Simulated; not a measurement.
Np47+, 46 electrons, occupied as [Kr] 4d10 (the NIST ground configuration). Method: scalar-relativistic Kohn-Sham, r2SCAN, spin-polarised, spherical densities, finite nucleus; meta-GGA in the generalised Kohn-Sham scheme; Fermi nuclear charge, rms radius 5.7436 fm; computed with a radial shooting solver on a logarithmic mesh with Libxc functionals.

Unscreened Slater integrals over Kohn-Sham orbitals (cm^-1). They are taken over the spin-up orbitals. Empty in this configuration: 5s.

\begin{tabular}{lr}
integral & value \\ \hline
F0(4d,4d) & 627830 \\
F2(4d,4d) & 319800 \\
F4(4d,4d) & 217920 \\
F0(4d,4p) & 627220 \\
F2(4d,4p) & 320980 \\
G1(4d,4p) & 399190 \\
G3(4d,4p) & 255860 \\
F0(4d,4s) & 643590 \\
G2(4d,4s) & 321120 \\
F0(4d,3d) & 804490 \\
F2(4d,3d) & 238150 \\
F4(4d,3d) & 119740 \\
G0(4d,3d) & 74622 \\
G2(4d,3d) & 95995 \\
G4(4d,3d) & 75916 \\
F0(4d,5s) & 445230 \\
G2(4d,5s) & 52547 \\
F0(4p,4p) & 628420 \\
F2(4p,4p) & 326790 \\
F0(4p,4s) & 644410 \\
G1(4p,4s) & 431470 \\
F0(4p,3d) & 796680 \\
F2(4p,3d) & 228530 \\
G1(4p,3d) & 73185 \\
G3(4p,3d) & 74319 \\
F0(4p,5s) & 445380 \\
G1(4p,5s) & 46483 \\
F0(4s,4s) & 662490 \\
F0(4s,3d) & 828280 \\
G2(4s,3d) & 80067 \\
F0(4s,5s) & 450580 \\
G0(4s,5s) & 33945 \\
F0(3d,3d) & 1471300 \\
F2(3d,3d) & 753300 \\
F4(3d,3d) & 485560 \\
F0(3d,5s) & 508540 \\
G2(3d,5s) & 25713 \\
F0(5s,5s) & 376540 \\
\end{tabular}

The calculation behind this took 0.18 s (wall time) on one thread (processor not recorded).
